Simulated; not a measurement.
Calculation: LC-ωPBE/cc-pVTZ // PBE0-D3(BJ)/def2-TZVP run with an electronic-structure code.

Input:
```yaml
crystal:
  periodic: [false, false, false]
  atoms:
    - { symbol: Al, position_ang: [-0.672146, 0.129168, 0.118875] }
    - { symbol: Ge, position_ang: [1.602992, -0.597148, 0.913558] }
    - { symbol: H, position_ang: [-1.698135, -0.925085, -0.503859] }
    - { symbol: H, position_ang: [-1.087284, 1.671745, 0.121594] }
    - { symbol: H, position_ang: [1.854572, -0.278679, -0.650169] }
basis:
  gaussian: { orbitals: cc-pVTZ }
hamiltonian:
  xc: lc_wpbe
```

Output:

```
WARN dft: RAYON_NUM_THREADS=2 ignored (pool sized by the plan → 2); use --threads N
Functional definition: LC-wPBE
810 factors; their error is unknown
269 factors; integrals over basis functions are off by at most 3.1e-5 eV
mean field evaluation 1: about -63152.8626 eV, gradient 1.4e1 eV
mean field evaluation 2: about -63153.3620 eV, gradient 9.4e0 eV
mean field evaluation 4: about -63153.4898 eV, gradient 3.8e-1 eV
mean field evaluation 8: about -63153.4812 eV, gradient 1.2e-1 eV
mean field evaluation 16: about -63153.4812 eV, gradient 2.9e-5 eV
mean field -63153.48123305 eV, -2320.8476283474 hartree, gradient 2.9e-5 eV, S^2 0.000000; 0 other end points of the search recorded, 0 dependent functions left out
reference -63153.48123305 eV, -2320.8476283476 hartree; 24, 24 occupied and 95, 95 virtual orbitals, 810 factors
Total energy: -63153.48123305 eV, -2320.8476283476 hartree
```
